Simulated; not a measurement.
N4+, 3 electrons, occupied as [He] 3s1 (not the ground configuration). All-electron calculation, scalar-relativistic Kohn-Sham, PBE, spin-polarised, spherical densities, point nucleus; open shells are filled with parallel spins first. Program: a radial shooting solver on a logarithmic mesh with Libxc functionals.

Radial electron density D(r) = 4 pi r^2 rho(r):

```
   r/bohr * D(r) (the largest magnitude, 7.16, reaches the edge; | marks zero)
  0.01006 | *
  0.01249 |  *
  0.01562 |   *
  0.01954 |     *
  0.02426 |       *
  0.03035 |           *
  0.03796 |                *
  0.04712 |                     *
  0.05895 |                             *
  0.07375 |                                     *
  0.09153 |                                             *
   0.1145 |                                                   *
   0.1433 |                                                      *
   0.1778 |                                                    *
   0.2224 |                                             *
   0.2783 |                                 *
   0.3454 |                     *
   0.4321 |           *
   0.5406 |    *
   0.6709 |  *
   0.8394 |*
     1.05 *
    1.314 *
     1.63 | *
     2.04 |   *
    2.552 |   *
    3.167 | *
    3.963 |*
    4.957 *
    6.153 *
```

D(r) has 2 maxima, at r = 0.147, 2.34 bohr.

Run time: the calculation behind this needed 0.08 s of wall time on one thread (processor not recorded).
